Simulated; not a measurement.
Computed with an electronic-structure code on PBE0-D4/def2-TZVP structures; ΔE is electronic, products minus reactants. CBS: MP2 limit from def2 TZ/QZ plus the TZ coupled-cluster correction, frozen cores. One conformer a species, not always the lowest.

`[SiH3]/C=C/C[SiH3]` + `FC(F)Cl` → `FC(F)([SiH3])Cl` + `C=CC[SiH3]`  (formal exchange of groups at the Si–C bond)

```json
{"species": "`[SiH3]/C=C/C[SiH3]`", "MP2/CBS(def2) energy (Eh)": "-698.20257"}
{"species": "`FC(F)Cl`", "MP2/CBS(def2) energy (Eh)": "-697.95191"}
{"species": "`FC(F)([SiH3])Cl`", "MP2/CBS(def2) energy (Eh)": "-988.19798"}
{"species": "`C=CC[SiH3]`", "MP2/CBS(def2) energy (Eh)": "-407.94428"}
```

Problem. Work out ΔE.

Solution. ΔE = (-988.19798) + (-407.94428) − (-698.20257) − (-697.95191) = 0.01222 Eh = +32.1 kJ/mol. CCSD(T)/CBS gives +28.8 kJ/mol.

Largest T1 diagnostic among the species: 0.012.

From PBE to PBE0 (25 % exact exchange), in def2-TZVPP and without D4, ΔE moves by +5.2 kJ/mol.

Wall times of runs on species here (5 to 15 atoms): PBE0-D4/def2-TZVPP single point (4 runs), 1.6 to 5.5 s each; CCSD(T)/def2-TZVPP single point (4 runs), 12 s to 20 min each. They ran on 2 to 4 threads of Arm Neoverse N1 or Arm Neoverse V1 (where recorded). Some hosts were shared, and the program was a development build.
